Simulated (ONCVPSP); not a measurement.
**Building the ONCV potential for Pu (Z = 94) (PBE, scalar-relativistic).**

| Quantity | Value |
| --- | --- |
| Element | Pu (Z = 94) |
| Generator | ONCVPSP 4.0.1 |
| Type | optimised norm-conserving Vanderbilt (ONCV) |
| Functional | PBE |
| Relativity | scalar-relativistic |
| Frozen core | [Rn] |
| Valence charge | 8 |
| Reference configuration | 5f6 7s1 (charge +1) |
| Partial waves | 7s: rc 3.40 bohr, ncon 4, nbas 9, qcut 2.3 1/bohr, 2 projectors, debl 3.5 Ha; p scattering state at 0.31 Ha: rc 2.60 bohr, ncon 4, nbas 9, qcut 3.8 1/bohr, 2 projectors, debl 2.6 Ha; d scattering state at 0.15 Ha: rc 2.85 bohr, ncon 4, nbas 7, qcut 3.8 1/bohr, 2 projectors, debl 2.2 Ha; 5f: rc 1.10 bohr, ncon 5, nbas 9, qcut 9.6 1/bohr, 1 projector |
| Local potential | polynomial inside 0.85 bohr (lpopt 3, dvloc0 6 Ha) |
| Core correction | Teter function, fcfact 5.75, rcfact 1.3 |

All-electron outer shells of the reference configuration (PBE, scalar-relativistic, ld1.x):

```
shell  level (eV)  outermost node (bohr)  outermost maximum (bohr)
   7s       -8.93                   1.69                      3.30
   5f       -8.11                   0.42                      0.99
```

Does this generation succeed?

No. ONCVPSP 4.0.1 stopped with "ERROR pspot: first pseudo wave function has node, program will stop": the optimised pseudo-wave of the first projector has a node, so the radial equation cannot be inverted for a potential. It happened in the s channel.

The ONCVPSP run behind this lasted 0.73 s of wall time on one thread (processor not recorded).
